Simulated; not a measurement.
C₃H₉MnN₆²⁺, that is fac-[Mn(CN)3(NH3)3]+ with one electron fewer, relaxed as a triplet with UKS PBE-D4/def2-SVP, starting from the PBE-D4/def2-SVP geometry of the charge +1 quartet. Force threshold 0.03 eV/Å.

The relaxed charge 2 triplet is spin-contaminated (final ⟨S²⟩ up to 2.24, 2.00 for a pure state). The name describes the quartet; other states may take another shape.

Start:

```xyz
19

Mn   -0.002   -0.319    0.222
C     1.403   -1.609    0.308
N     2.350   -2.315    0.256
N    -1.615    1.082    0.166
H    -1.530    1.923   -0.426
H    -1.802    1.412    1.127
H    -2.477    0.594   -0.129
C    -0.136   -0.336    2.127
N    -0.226   -0.188    3.296
N     0.160   -0.370   -1.908
H     0.053    0.507   -2.440
H    -0.550   -1.027   -2.272
H     1.071   -0.776   -2.177
C    -1.287   -1.729    0.124
N    -2.147   -2.520   -0.054
N     1.464    1.226    0.393
H     1.443    1.610    1.352
H     1.424    2.030   -0.253
H     2.403    0.806    0.288
```

```csv
step,energy (eV),largest force component (eV/Å),SCF passes
1,-43463.8728,1.315,173
2,-43464.0250,0.787,58
3,-43464.0993,0.548,47
4,-43464.1445,0.283,47
5,-43464.2334,0.516,49
6,-43464.6002,1.056,47
7,-43464.7866,1.240,40
8,-43464.9380,0.929,43
9,-43465.0322,1.806,43
10,-43465.1207,2.657,47
11,-43465.4273,2.427,55
14,-43465.9044,2.308,61
17,-43466.3109,1.005,48
20,-43466.4476,0.229,38
23,-43466.5582,1.494,38
26,-43466.6992,0.832,48
29,-43466.9448,1.139,70
32,-43467.4209,1.645,59
35,-43467.6505,0.301,58
38,-43467.7652,0.464,66
41,-43467.8140,0.426,54
44,-43467.8224,0.064,53
47,-43467.8240,0.057,47
50,-43467.8250,0.036,52
53,-43467.8253,0.016,47
```

Force components are those of the run's own axes.

End:

```tsv
atom	x (Å)	y (Å)	z (Å)
Mn1	0.2919	0.2359	0.0588
C2	1.8459	-0.7198	0.5827
N3	2.8239	-1.2836	0.9447
N4	-1.2987	1.6281	0.1982
H5	-1.3401	2.3947	-0.4962
H6	-1.2792	2.1056	1.1202
H7	-2.2326	1.1818	0.1628
C8	-1.8640	-2.8569	2.4337
N9	-2.3781	-3.6838	3.1014
N10	0.1037	-0.7357	-1.6924
H11	0.3750	-0.2000	-2.5362
H12	-0.8583	-1.0847	-1.8572
H13	0.7112	-1.5765	-1.6773
C14	-1.2689	-1.8970	1.6588
N15	-0.7579	-1.0687	0.9923
N16	1.5715	1.6779	-0.6610
H17	1.9560	2.2473	0.1175
H18	1.1870	2.3611	-1.3376
H19	2.4117	1.2743	-1.1133
```

Bonds lost: Mn1–C8, Mn1–C14 (atoms count from 1). Bonds formed: Mn1–N15, C8–C14 (atoms count from 1).

The force fell under the threshold at step 51, but the optimiser went on. No frequencies were taken in this run, so the end may be a saddle point.

It took 3.2 min on 4 threads of Intel Xeon 6975P-C on a shared host.
